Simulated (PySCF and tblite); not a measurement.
Computed ¹H and ¹³C shifts (ppm) of 4 molecules with 6 carbons each, averaged over conformers at 298.15 K: GIAO PBE0/6-31G* on GFN2-xTB geometries, unscaled, against TMS (¹H), TMS (¹³C) at the same level; H on other atoms than carbon is left out (PySCF, tblite).

P. ¹H: 7.86 (1H), 7.57 (1H) ¹³C: 147.3 (1C), 146.6 (1C), 136.2 (1C), 127.9 (1C), 124.0 (1C), 110.5 (1C)
Q. ¹H: 7.39 (1H), 7.07 (1H), 6.57 (1H) ¹³C: 173.7 (1C), 137.5 (1C), 129.7 (1C), 127.9 (1C), 117.5 (1C), 101.3 (1C)
R. ¹H: 2.02 (4H), 1.81 (4H) ¹³C: 128.0 (2C), 35.3 (2C), 24.2 (2C)
S. ¹H: 6.33 (1H), 2.84 (2H) ¹³C: 122.2 (1C), 118.6 (1C), 117.1 (1C), 114.6 (1C), 111.8 (1C), 36.4 (1C)

The molecules:
1. C₆H₂BrF₃O₂, SMILES O=c1occ(C(F)(F)F)cc1Br
2. C6H3F11, SMILES FC(F)C(F)(F)C(F)(F)CC(F)(F)C(F)(F)F
3. C₆H₃FSe₂, SMILES Fc1cc2[se]ccc2[se]1
4. C₆H₈F₆, SMILES FC(F)(F)CCCCC(F)(F)F

(1) Which spectrum belongs to which molecule?

Unscaled shifts at such levels can be off by 15 ppm or more for ¹³C and 0.8 ppm for ¹H.

For scale, the study of O=c1occ(C(F)(F)F)cc1Br took 94 s on 1 thread of AMD EPYC, on a host shared with other jobs (rough), launched as `OMP_NUM_THREADS=1 python ens_run.py task.json out`.

Answers

(1) P is 1; Q is 3; R is 4; S is 2.

Assigned:
1. [O:1]=[c:2]1[o:3][cH:4][c:5]([C:6]([F:7])([F:8])[F:9])[cH:10][c:11]1[Br:12]: ¹³C: 147.3 (C2), 146.6 (C4), 136.2 (C10), 127.9 (C11), 124.0 (C6), 110.5 (C5) ppm.
2. [F:1][CH:2]([F:3])[C:4]([F:5])([F:6])[C:7]([F:8])([F:9])[CH2:10][C:11]([F:12])([F:13])[C:14]([F:15])([F:16])[F:17]: ¹³C: 122.2 (C14), 118.6 (C7), 117.1 (C11), 114.6 (C4), 111.8 (C2), 36.4 (C10) ppm.
3. [F:1][c:2]1[cH:3][c:4]2[se:5][cH:6][cH:7][c:8]2[se:9]1: ¹³C: 173.7 (C2), 137.5 (C4), 129.7 (C8), 127.9 (C6), 117.5 (C7), 101.3 (C3) ppm.
4. [F:1][C:2]([F:3])([F:4])[CH2:5][CH2:6][CH2:7][CH2:8][C:9]([F:10])([F:11])[F:12]: ¹³C: 128.0 (C2/C9), 35.3 (C5/C8), 24.2 (C6/C7) ppm.
